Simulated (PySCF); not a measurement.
Isomers of C7H13PSi, mass 156.052 u with the commonest isotopes. Method: PBE0/pcSseg-1 in PySCF (dipole) on a GFN2-xTB geometry, gas phase. One conformer each, none proved a minimum here; rigid rotors.

Question: Order these by dipole moment, smallest first.
A. `Cc1[pH]c([SiH3])c(C)c1C`
B. `[CH3:1][CH2:2][c:3]1[cH:4][cH:5][c:6]([SiH3:7])[p:8]1[CH3:9]` with C1–C2–C3–C4 -108°
C. `[CH3:1][CH2:2][P:3]1[CH:4]=[CH:5][CH:6]([SiH3:7])[CH:8]=[CH:9]1` with C1–C2–P3–C4 80°, C2–P3–C4–C5 134°, C4–C5–C6–Si7 86°, C5–C6–C8–C9 35°, C2–P3–C9–C8 -135°
D. `[CH2:1]=[CH:2][P:3]1[CH2:4][CH2:5][C:6]([CH3:7])=[C:8]1[SiH3:9]` with C1–C2–P3–C4 124°, C2–P3–C4–C5 -78°, P3–C4–C5–C6 -26°, C4–C5–C6–C7 -163°, C2–P3–C8–C6 86°

Answer: C (1.30 D), B (1.61 D), A (2.16 D), D (2.47 D).

Question: Order these by out-of-plane moment Σ m c² = (Ia + Ib − Ic)/2, largest first.
A. `[CH3:1][SiH:2]([CH3:3])[P:4]1[CH:5]=[CH:6][CH2:7][CH:8]=[CH:9]1` with C1–Si2–P4–C5 173°, Si2–P4–C5–C6 -124°, C5–C6–C7–C8 28°, C6–C7–C8–C9 -28°, Si2–P4–C9–C8 123°
B. `[CH2:1]=[CH:2][P:3]1[CH2:4][CH2:5][C:6]([CH3:7])=[C:8]1[SiH3:9]` with C1–C2–P3–C4 124°, C2–P3–C4–C5 -78°, P3–C4–C5–C6 -26°, C4–C5–C6–C7 -163°, C2–P3–C8–C6 86°
C. `[CH3:1][CH2:2][c:3]1[cH:4][c:5]([CH3:6])[cH:7][p:8]1[SiH3:9]` with C1–C2–C3–C4 105°
D. `CC1=C(C)C(C)=C([SiH3])P1`
E. `[CH3:1][CH2:2][c:3]1[cH:4][cH:5][c:6]([SiH3:7])[p:8]1[CH3:9]` with C1–C2–C3–C4 -108°
F. `[CH3:1][CH2:2][P:3]1[CH:4]=[CH:5][CH:6]([SiH3:7])[CH:8]=[CH:9]1` with C1–C2–P3–C4 80°, C2–P3–C4–C5 134°, C4–C5–C6–Si7 86°, C5–C6–C8–C9 35°, C2–P3–C9–C8 -135°

Answer: A (109.89 u·Å²), B (106.23 u·Å²), F (78.10 u·Å²), C (69.77 u·Å²), E (62.74 u·Å²), D (9.67 u·Å²).

Question: Order these by rotational constant B, largest first.
A. `[CH3:1][CH2:2][c:3]1[cH:4][cH:5][c:6]([SiH3:7])[p:8]1[CH3:9]` with C1–C2–C3–C4 -108°
B. `[CH3:1][CH2:2][P:3]1[CH:4]=[CH:5][CH:6]([SiH3:7])[CH:8]=[CH:9]1` with C1–C2–P3–C4 80°, C2–P3–C4–C5 134°, C4–C5–C6–Si7 86°, C5–C6–C8–C9 35°, C2–P3–C9–C8 -135°
C. `CC1=C(C)C(C)=C([SiH3])P1`
D. `[CH2:1]=[CH:2][P:3]1[CH2:4][CH2:5][C:6]([CH3:7])=[C:8]1[SiH3:9]` with C1–C2–P3–C4 124°, C2–P3–C4–C5 -78°, P3–C4–C5–C6 -26°, C4–C5–C6–C7 -163°, C2–P3–C8–C6 86°
E. `[CH3:1][CH2:2][c:3]1[cH:4][c:5]([CH3:6])[cH:7][p:8]1[SiH3:9]` with C1–C2–C3–C4 105°
F. `[CH3:1][SiH:2]([CH3:3])[P:4]1[CH:5]=[CH:6][CH2:7][CH:8]=[CH:9]1` with C1–Si2–P4–C5 173°, Si2–P4–C5–C6 -124°, C5–C6–C7–C8 28°, C6–C7–C8–C9 -28°, Si2–P4–C9–C8 123°

Answer: D (1120 MHz), E (1050 MHz), C (913.9 MHz), F (771.3 MHz), A (722.3 MHz), B (682.3 MHz).

| SMILES | point group | Ia (u·Å²) | Ib (u·Å²) | Ic (u·Å²) | κ | μa (D) | μb (D) | μc (D) |
| --- | --- | --- | --- | --- | --- | --- | --- | --- |
| C=CP1CCC(C)=C1[SiH3] | C1 | 382.98 | 451.38 | 621.90 | 0.21 | 0.02 | 2.08 | 1.33 |
| CCP1C=CC([SiH3])C=C1 | C1 | 193.96 | 740.71 | 778.46 | -0.97 | 0.20 | 0.24 | 1.26 |
| CCc1cc(C)cp1[SiH3] | C1 | 394.16 | 481.29 | 735.90 | 0.22 | 0.41 | 0.47 | 1.02 |
| CCc1ccc([SiH3])p1C | C1 | 222.33 | 699.65 | 796.51 | -0.89 | 1.14 | 0.05 | 1.14 |
| Cc1[pH]c([SiH3])c(C)c1C | – | 291.06 | 553.00 | 824.72 | -0.46 | 1.59 | 1.35 | 0.56 |
| C[SiH](C)P1C=CCC=C1 | C1 | 243.57 | 655.26 | 679.05 | -0.96 | 0.10 | 0.40 | 1.58 |

Time and hardware: 6 timed runs behind this (PBE0/pcSseg-1 NMR shielding; inputs of 22 atoms) needed 48 s to 2.3 min of wall time each (median 58 s), on one thread of Arm Neoverse V1 (where recorded). Some hosts were shared, so the times are rough.
